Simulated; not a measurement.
Reactions of C2H4FNOSi, SMILES `F[SiH]1COC=N1`.

Gas-phase electronic energies from the program, PBE0-D4/def2-TZVP geometries. CCSD(T)/CBS adds triple-zeta CCSD(T) − MP2 to the extrapolated MP2 energy (def2 sets, frozen cores). This one scheme is used for every species, atoms too. For atomizations the MP2-based limit and the directly extrapolated one differ by several kJ/mol either way, and by 10 to 25 for some Ge, Se and Sn compounds, so smaller differences from it don't rank the levels. Open shells (•) are unrestricted, without spin–orbit coupling. Spin–orbit coupling would lower the free atoms: a little for C, F, O, Si. One conformer a species, not always the lowest.

Order these by ΔE at CCSD(T)/CBS, lowest first. (Best estimate.)
A. `F[SiH]1COC=N1` → `N[Si]1(F)C=CO1`
B. `F[SiH]1COC=N1` → `OC1([SiH3])N=C1F`
C. `F[SiH]1COC=N1` → `C[SiH](F)N=C=O`
D. `F[SiH]1COC=N1` → `O[SiH]1C=C(F)N1`
E. `F[SiH]1COC=N1` → `OC(F)=C=N[SiH3]`
F. `F[SiH]1COC=N1` → 2 C• + F• + 4 H• + N• + O• + Si•
G. `F[SiH]1COC=N1` → `CO[SiH](F)C#N`
H. `F[SiH]1COC=N1` → `O[SiH]1CN=C1F`

C (-35.3 kcal/mol), A (-24.0 kcal/mol), G (-19.0 kcal/mol), D (+22.8 kcal/mol), H (+41.9 kcal/mol), E (+92.9 kcal/mol), B (+109.8 kcal/mol), F (+998.4 kcal/mol).

Largest T1 diagnostic: 0.015, for `F[SiH]1COC=N1`.

Wall times of runs on species here (10 atoms): PBE0-D4/def2-TZVP relaxation (8 runs), 15 to 67 s each; PBE0-D4/def2-TZVP vibrational analysis (6 runs), 92 s to 2.9 min each. They ran on 4 threads of various AMD EPYC, Arm Neoverse and Intel Xeon processors (where recorded). Some hosts were shared, so the times are rough. The program was a development build.
